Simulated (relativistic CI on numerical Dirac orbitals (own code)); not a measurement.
**Electric-dipole lines of Th³⁵⁺**

Calculated at this level of theory: Dirac-Coulomb-Breit CI, KLI orbitals optimised for each configuration, QED by a radiative potential, unscaled Slater integrals (own radial code, finite nucleus).

Configuration list (outside the closed core [Ar] 3d10): 4s2.4p6.4d10.4f9, 4s2.4p6.4d9.4f10, 4s2.4p6.4d10.4f8.5s, 4s2.4p6.4d8.4f11, 4s2.4p6.4d10.4f7.5s2, 4s2.4p6.4d10.4f8.5p, 4s2.4p5.4d10.4f10, 4s2.4p6.4d10.4f8.5d, 4s.4p6.4d10.4f10, 4p6.4d10.4f11, 4s.4p5.4d10.4f11. Levels of other configurations are missing.

```csv
λ vac (nm),Lower,Upper,A (s⁻¹),log gf,S velocity/length
4.7983,4s2.4p6.4d10.4f9 6H°_15/2 [1],4s2.4p6.4d10.4f8.5s 4K_17/2 [391],4.33e+04,-6.57,0.46
4.9094,4s2.4p6.4d10.4f9 6H°_15/2 [1],4s2.4p6.4d10.4f8.5s 4K_15/2 [332],1.07e+05,-6.21,2.71
4.9906,4s2.4p6.4d10.4f9 4G°_11/2 [3],4s2.4p6.4d10.4f8.5s 4K_13/2 [334],1.39e+05,-6.14,4.68
5.0068,4s2.4p6.4d10.4f9 6H°_13/2 [5],4s2.4p6.4d10.4f8.5s 4I_11/2 [367],6.77e+04,-6.52,4.22
5.0167,4s2.4p6.4d10.4f9 4F°_9/2 [2],4s2.4p6.4d10.4f8.5s 4G_9/2 [309],6.79e+04,-6.59,1.64
5.0327,4s2.4p6.4d10.4f9 4G°_11/2 [3],4s2.4p6.4d10.4f8.5s 4I_11/2 [310],5.83e+04,-6.58,1.32
5.0693,4s2.4p6.4d10.4f9 4M°_21/2 [15],4s2.4p6.4d10.4f8.5s 2M_19/2 [400],1.92e+05,-5.83,2.67
5.1090,4s2.4p6.4d10.4f9 4D°_3/2 [4],4s2.4p6.4d10.4f8.5s 2F_5/2 [294],2.94e+05,-6.16,3.09
5.1206,4s2.4p6.4d10.4f9 4F°_9/2 [2],4s2.4p6.4d10.4f8.5s 4G_11/2 [265],1.42e+05,-6.17,2.15
5.1361,4s2.4p6.4d10.4f9 4D°_3/2 [4],4s2.4p6.4d10.4f8.5s 6H_5/2 [280],1.31e+05,-6.51,0.92
5.1502,4s2.4p6.4d10.4f9 4F°_9/2 [2],4s2.4p6.4d10.4f8.5s 2H_9/2 [253],9.96e+04,-6.40,2.30
5.1695,4s2.4p6.4d10.4f9 4F°_9/2 [2],4s2.4p6.4d10.4f8.5s 2H_11/2 [247],4.98e+04,-6.62,0.73
5.1857,4s2.4p6.4d10.4f9 6H°_15/2 [1],4s2.4p6.4d10.4f8.5s 4H_13/2 [227],8.08e+04,-6.34,0.36
5.1925,4s2.4p6.4d10.4f9 6H°_13/2 [5],4s2.4p6.4d10.4f8.5s 4I_15/2 [274],7.52e+04,-6.31,3.91
5.2161,4s2.4p6.4d10.4f9 4G°_11/2 [3],4s2.4p6.4d10.4f8.5s 4H_11/2 [241],5.81e+04,-6.55,0.25
5.2213,4s2.4p6.4d10.4f9 2I°_13/2 [31],4s2.4p6.4d10.4f8.5s 2K_15/2 [395],1.96e+05,-5.89,0.35
5.2351,4s2.4p6.4d10.4f9 4F°_9/2 [2],4s2.4p6.4d10.4f8.5s 4I_11/2 [234],8.19e+04,-6.39,1.27
5.6122,4s2.4p6.4d10.4f9 4H°_13/2 [37],4s2.4p6.4d10.4f8.5s 6H_15/2 [252],1.54e+05,-5.93,3.35
5.6861,4s2.4p6.4d10.4f9 4H°_11/2 [38],4s2.4p6.4d10.4f8.5s 4H_13/2 [240],1.69e+05,-5.94,0.78
5.6965,4s2.4p6.4d10.4f9 2I°_13/2 [31],4s2.4p6.4d10.4f8.5s 2K_15/2 [226],1.25e+05,-6.01,2.13
```

Terms are leading LS components. Brackets give the number of a level in order of energy, since labels repeat. The list gives strong lines, with weight on those to low levels, among the lowest 400 of 9462 levels, so that lines to higher ones, which can be the strongest, are missing. Levels whose partners in the same complex of configurations lie outside the list can be far off, and so can their lines. Rates are taken at the computed energies, electric ones in the length gauge. A velocity-to-length ratio far from 1 marks an uncertain rate.

At this charge energies of transitions that change n are usually good to better than 1 %, and those within a shell (Δn = 0) to a few per cent. Terms inside the open d or f shell come out 10 to 20 % too wide with unscaled integrals.

LS names give the leading component of a level, which can be under half, so a name can repeat, a term be missing and a line seem to break the LS rules.

The run behind this took 15 s (wall time) on one thread (processor not recorded).
